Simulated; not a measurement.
Consider the substitution at a C–C bond: `BC(C)(C)F` + `OCCO` → `COCCO` + `BC(C)F`.

Gas-phase electronic energies from the program, PBE0-D4/def2-TZVP geometries. CCSD(T)/CBS is the MP2 limit (def2-TZVPP, def2-QZVPP) plus CCSD(T) − MP2 in def2-TZVPP, frozen cores. This one scheme is used for every species. DFT in def2-TZVPP. B3LYP here is the variant with VWN-RPA as its local correlation; programs differ in this. One conformer a species, not always the lowest.

`BC(C)(C)F`:

Z-matrix (Å, degrees):
```
C
C 1 1.523
C 1 1.523 2 111.3
B 1 1.563 2 110.5 3 123.3
F 1 1.409 2 106.6 3 -115.9
H 2 1.091 1 110.9 3 -61.2
H 2 1.092 1 111.3 3 177.9
H 2 1.093 1 109.2 3 58.7
H 3 1.091 1 110.8 2 61.2
H 3 1.093 1 109.2 2 -58.6
H 3 1.092 1 111.3 2 -177.8
H 4 1.196 1 118.2 2 -62.1
H 4 1.193 1 121.4 2 117.8
```

`OCCO`:

Cartesian coordinates in Å:
```
O 0.458 0.011 1.640
C 0.815 -0.134 0.289
C -0.396 -0.404 -0.573
O -1.361 0.624 -0.423
H -0.347 0.542 1.652
H 1.334 0.767 -0.080
H 1.519 -0.967 0.221
H -0.888 -1.321 -0.242
H -0.102 -0.532 -1.623
H -1.033 1.415 -0.861
```

`COCCO`:

Cartesian coordinates in Å:
```
C -1.755 -0.572 0.660
O -0.612 -0.546 -0.150
C 0.170 0.608 0.043
C 1.421 0.446 -0.781
O 2.167 -0.676 -0.378
H -2.287 -1.500 0.450
H -2.419 0.275 0.443
H -1.493 -0.543 1.726
H 0.431 0.714 1.107
H -0.382 1.509 -0.268
H 2.060 1.323 -0.652
H 1.146 0.380 -1.843
H 1.553 -1.417 -0.356
```

`BC(C)F`:

Z-matrix (Å, degrees):
```
C
C 1 1.521
F 1 1.398 2 108.5
B 1 1.555 2 113.8 3 126.9
H 1 1.104 2 108.0 3 -114.8
H 2 1.092 1 110.4 3 173.7
H 2 1.091 1 109.9 3 53.7
H 2 1.092 1 111.1 3 -66.0
H 4 1.193 1 121.7 2 -122.9
H 4 1.196 1 117.8 2 57.8
```

CCSD(T)/CBS gives +0.55 eV.

Another level gave +0.51 eV. Which?
A. HF/def2-TZVPP
B. B3LYP/def2-TZVPP
C. B2PLYP/def2-TZVPP
D. r2SCAN-D4/def2-TZVPP

D. r2SCAN-D4 0.51, B2PLYP 0.47, B3LYP 0.41, HF/def2-TZVPP 0.37 eV.

Largest T1 diagnostic among the species: 0.010.

In def2-TZVPP, CCSD(T) changes the Hartree–Fock value by +0.16 eV (the triples alone add +0.02 eV) and MP2 changes it by +0.20 eV. The D4 term adds +0.04 eV with B3LYP and +0.02 eV with PBE0; it sums over pairs of atoms, weighted by their polarisabilities, and B3LYP, whose exchange is more repulsive, gets the larger term.

CCSD(T)/CBS has its own doubt, a few kJ/mol and more with outer-core shells, so smaller differences from it don't rank the levels.

Wall times of runs on species here (10 to 13 atoms): PBE0-D4/def2-TZVPP single point (4 runs), 2.1 to 4.1 s each on 2 to 4 threads; MP2/def2-QZVPP single point (3 runs), 16 to 29 s each on 2 to 4 threads, plus one NVIDIA H100 GPU for one of the runs; PBE0-D4/def2-TZVP relaxation (4 runs), 16 to 39 s each on 2 to 4 threads, plus one NVIDIA H100 GPU for one of the runs; PBE0-D4/def2-TZVP vibrational analysis (2 runs), 99 s to 2.8 min each on 2 to 4 threads. They ran on various AMD EPYC and Arm Neoverse processors. The hosts and some GPUs were shared with other jobs. The program was a development build.
